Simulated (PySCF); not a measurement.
**Md⁹⁴⁺: ionisation energy**

Md⁹⁴⁺ [He] 2s2 2p3 (4S) → Md⁹⁵⁺ [He] 2s2 2p2 (3P), as a difference of total energies. All numbers are calculated (PySCF 2.14, scalar relativity by spin-free X2C-1e, in an uncontracted even-tempered set (17 s from 91 bohr⁻², ratio 2.2; 13 p from 120 bohr⁻², ratio 2.2; 5 d from 430 bohr⁻², ratio 2.4; 5 f from 650 bohr⁻², ratio 2.4; 4 g from 970 bohr⁻², ratio 2.4)). Correlated levels: nothing frozen; virtual orbitals above 40 to 60 times the deepest correlated orbital energy dropped. The calculations carry no spin-orbit coupling.

```json
{"method": "UHF", "ionisation energy (eV)": "34401.4"}
{"method": "LDA", "ionisation energy (eV)": "34388.0"}
{"method": "PBE", "ionisation energy (eV)": "34392.8"}
{"method": "PBE0", "ionisation energy (eV)": "34395.3"}
{"method": "r2SCAN", "ionisation energy (eV)": "34402.9"}
{"method": "M06-L", "ionisation energy (eV)": "34401.5"}
{"method": "revPBE", "ionisation energy (eV)": "34392.0"}
{"method": "MP2 (all electrons)", "ionisation energy (eV)": "34402.3"}
{"method": "SCS-MP2 (all electrons)", "ionisation energy (eV)": "34401.8"}
```

Spin-orbit coupling is strong in these open shells (close to jj coupling). The scalar numbers leave it out and a first-order estimate fails, so it can dominate the gap to the real levels.

For this ion Breit and QED terms and the two-electron picture change, all absent here, outweigh the differences among the correlated methods.

For comparison: 32500 ± 400 eV (theoretical estimate listed by NIST; NIST Atomic Spectra Database, ionization energies).
